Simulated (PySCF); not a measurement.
The numbers below are computed, except where a source is named.
CH7Ge2

The system: CH7Ge2, a small molecule (built as: Ge site whose three back bonds go to CH3, GeH3, H); neutral, doublet. The structure, one conformer, was relaxed in the gas phase by PBE0-D3(BJ)/def2-SVP. No frequency run checks that it is a minimum.

SMILES: [CH3][GeH][GeH3]

```tsv
atom	x (Å)	y (Å)	z (Å)
Ge1	0.251	-0.408	-0.930
C2	1.441	-1.032	0.504
Ge3	-1.617	0.909	-0.118
H4	1.073	0.369	-1.992
H5	0.883	-1.643	1.227
H6	1.878	-0.170	1.032
H7	2.257	-1.637	0.083
H8	-1.155	2.068	0.796
H9	-2.400	1.505	-1.302
H10	-2.569	0.015	0.700
```

EPR values by unrestricted B3LYP, IGLO-III on C, def2-TZVP-core on Ge, pcH-1 on H (-core: s and p functions uncontracted, three tight s functions added).

Task: Predict g and the largest hyperfine couplings. Where does the spin sit?

Result: g = 2.0018, 2.0169, 2.0273. The spin sits on Ge1 (88 %, bonded to 1 C + 1 Ge + 1 H) by Mulliken populations.
```
atom  isotope  isotropic (MHz)  dipolar, principal values (MHz)
 Ge1     73Ge           -171.1                -66.0, 32.9, 33.0
  H8       1H             82.9                  -1.9, -0.4, 2.3
  H6       1H             63.3                   -4.3, 1.2, 3.1
  H4       1H             44.7                   -8.3, 2.2, 6.1
 Ge3     73Ge            -21.3                   -5.3, 2.0, 3.3
  C2      13C             16.1                  -4.1, -3.9, 8.0
```

Task: How do the isotropic couplings move with BHandHLYP?

Result: Ge1 -171.1 to -188.1 MHz, H8 82.9 to 79.2 MHz, H6 63.3 to 60.9 MHz, H4 44.7 to 41.9 MHz.

Hyperfine couplings lack scalar relativity, which matters from Cu on.

Of two timed runs behind this (inputs of 10 atoms), the shorter took 3.1 min of wall time and the longer 3.2 min, on one thread of Arm Neoverse V2. The hosts were shared, so the times are rough.
